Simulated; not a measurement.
Reactions of CH4GeO2, SMILES `C[O][Ge][OH]`.

Computed with an electronic-structure code on PBE0-D4/def2-TZVP structures; ΔE is electronic, products minus reactants. CCSD(T)/CBS adds triple-zeta CCSD(T) − MP2 to the extrapolated MP2 energy (def2 sets, frozen cores). This one scheme is used for every species. def2 core potentials past Kr. For Ge, Sn, W outer-core shells are correlated without core-valence functions, which leaves a few kJ/mol of doubt a bond. Scalar relativity is left out up to krypton. One conformer a species, not always the lowest.

(1) Order these by ΔE at CCSD(T)/CBS, lowest first. (Best estimate.)
A. `C[O][Ge][OH]` + `O[SiH](S)Cl` → `C[Si](O)(S)Cl` + `[OH][Ge][OH]`
B. `C[O][Ge][OH]` + `BC(=C)SC` → `C[O][Ge][S]C` + `BC(=C)O`
C. `C[O][Ge][OH]` + CH₃SH → `C[S][Ge][OH]` + CH₃OH
D. `C[O][Ge][OH]` + `C=C=N` → `[OH][GeH]` + `COC=C=N`
E. `C[O][Ge][OH]` + `NB(N)O` → `[OH][Ge][OH]` + `COB(N)N`
F. `C[O][Ge][OH]` + H–F → `[OH][Ge][F]` + CH₃OH
G. `C[O][Ge][OH]` + `C[N](C)[Sn][F]` → `C[O][Ge][F]` + `C[N](C)[Sn][OH]`
H. `C[O][Ge][OH]` + `[NH2][W](=[S])(=[S])[Cl]` → `[OH][Ge][Cl]` + `C[O][W]([NH2])(=[S])=[S]`

Largest T1 diagnostic: 0.022, for `[NH2][W](=[S])(=[S])[Cl]`.

Answers

(1) A (-1.11 eV), F (-0.29 eV), H (-0.14 eV), C (-0.04 eV), E (+0.05 eV), G (+0.18 eV), B (+0.27 eV), D (+2.24 eV).

Wall times of runs on species here: PBE0-D4/def2-TZVP vibrational analysis (19 runs), 1.2 s to 6.5 min each. They ran on 2 to 8 threads of various AMD EPYC, Arm Neoverse and Intel Xeon processors (where recorded). Some shared hosts; development build.
